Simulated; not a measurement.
Reactions of `CC[NH][GaH2]`.

Isolated molecules relaxed with PBE0-D4/def2-TZVP; ΔE leaves out vibrations. CCSD(T)/CBS adds triple-zeta CCSD(T) − MP2 to the extrapolated MP2 energy (def2 sets, frozen cores). This one scheme is used for every species, atoms too. DFT in def2-TZVPP. B3LYP here is the variant with VWN-RPA as its local correlation; programs differ in this. Open shells (•) are unrestricted, without spin–orbit coupling. Spin–orbit coupling would lower the free atoms: a little for C; clearly for Ga. For Ga, Ge outer-core shells are correlated without core-valence functions, so the limit isn't a true one: a few kJ/mol of doubt a bond, and 10 to 20 or more in all where bonds break to atoms. Scalar relativity is left out up to krypton. One conformer a species, not always the lowest.

```json
{"reaction": "`CC[NH][GaH2]` + H₂O → ethanol + `[NH2][GaH2]`", "B3LYP-D4 (kcal/mol)": "3.0", "CCSD(T)/CBS(def2) (kcal/mol)": "4.3"}
{"reaction": "`CC[NH][GaH2]` + CH₃NH₂ → `C[NH][GaH2]` + `CCN`", "B3LYP-D4 (kcal/mol)": "0.5", "CCSD(T)/CBS(def2) (kcal/mol)": "0.5"}
{"reaction": "`CC[NH][GaH2]` + `C[SiH2][SiH2][AlH2]` → `[AlH2][SiH2][SiH2][GaH2]` + ethylmethylamine", "B3LYP-D4 (kcal/mol)": "21.9", "CCSD(T)/CBS(def2) (kcal/mol)": "23.6"}
{"reaction": "`CC[NH][GaH2]` → `C[CH2][GaH][NH2]`", "B3LYP-D4 (kcal/mol)": "-11.1", "CCSD(T)/CBS(def2) (kcal/mol)": "-13.3"}
{"reaction": "`CC[NH][GaH2]` + `[CH3][AlH][O][SiH3]` → `[CH3][AlH][O][SiH2][GaH2]` + `CCN`", "B3LYP-D4 (kcal/mol)": "12.3", "CCSD(T)/CBS(def2) (kcal/mol)": "13.9"}
{"reaction": "`CC[NH][GaH2]` + silanol → `[SiH3][O][GaH2]` + `CCN`", "B3LYP-D4 (kcal/mol)": "-6.9", "CCSD(T)/CBS(def2) (kcal/mol)": "-5.8"}
{"reaction": "`CC[NH][GaH2]` + `[SH][GeH3]` → `[CH3][GeH2][SH]` + `C[NH][GaH2]`", "B3LYP-D4 (kcal/mol)": "-6.1", "CCSD(T)/CBS(def2) (kcal/mol)": "-6.6"}
{"reaction": "`CC[NH][GaH2]` → `[CH3][Ga]([CH3])[NH2]`", "B3LYP-D4 (kcal/mol)": "-21.8", "CCSD(T)/CBS(def2) (kcal/mol)": "-25.0"}
{"reaction": "`CC[NH][GaH2]` → 2 C• + Ga• + 8 H• + N•", "B3LYP-D4 (kcal/mol)": "978.1", "CCSD(T)/CBS(def2) (kcal/mol)": "979.6"}
```

Largest T1 diagnostic: 0.015, for `C[NH][GaH2]`.

Wall times of runs on species here (3 to 13 atoms): PBE0-D4/def2-TZVPP single point (18 runs), 0.2 to 6 s each on 2 to 4 threads, plus one NVIDIA H100 GPU for one of the runs; PBE0-D4/def2-TZVP vibrational analysis (17 runs), 0.8 s to 5.7 min each on 2 to 4 threads, plus one NVIDIA H100 GPU for one of the runs. They ran on various AMD EPYC, Arm Neoverse and Intel Xeon processors (where recorded). Some hosts and some GPUs were shared with other jobs. The program was a development build.
